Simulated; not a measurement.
The numbers below are computed, except where a source is named.
All-electron atom: the curium ion Cm5+ in [Rn] 5f5. Code: a radial shooting solver on a logarithmic mesh with Libxc functionals. Model: scalar-relativistic Kohn-Sham, SCAN, spin-polarised, spherical densities, finite nucleus; open shells are filled with parallel spins first (spin-orbit coupling, left out, can overturn this in heavy ions); meta-GGA in the generalised Kohn-Sham scheme; Fermi nuclear charge, rms radius 5.8153 fm.

Unscreened Slater integrals over Kohn-Sham orbitals (cm^-1). They are taken over the spin-up orbitals.

F0(5f,5f): 180650
F2(5f,5f): 91527
F4(5f,5f): 60299
F6(5f,5f): 44455
F0(5f,6p): 143260
F2(5f,6p): 64117
G2(5f,6p): 39824
G4(5f,6p): 30178
F0(5f,6s): 161810
G3(5f,6s): 50032
F0(5f,5d): 206170
F2(5f,5d): 100440
F4(5f,5d): 65456
G1(5f,5d): 120690
G3(5f,5d): 74994
G5(5f,5d): 53688
F0(6p,6p): 126680
F2(6p,6p): 70167
F0(6p,6s): 136670
G1(6p,6s): 86380
F0(6p,5d): 153050
F2(6p,5d): 52699
G1(6p,5d): 15166
G3(6p,5d): 14733
F0(6s,6s): 151040
F0(6s,5d): 176980
G2(6s,5d): 30289
F0(5d,5d): 247230
F2(5d,5d): 131220
F4(5d,5d): 89655

Derived for the open shells (J is the average intra-shell exchange parameter used in DFT+U). 5f: F4/F2 = 0.659, F6/F2 = 0.486, J = (286 F2 + 195 F4 + 250 F6)/6435 = 7622 cm^-1.

The calculation behind this took 0.36 s on one thread (processor not recorded).
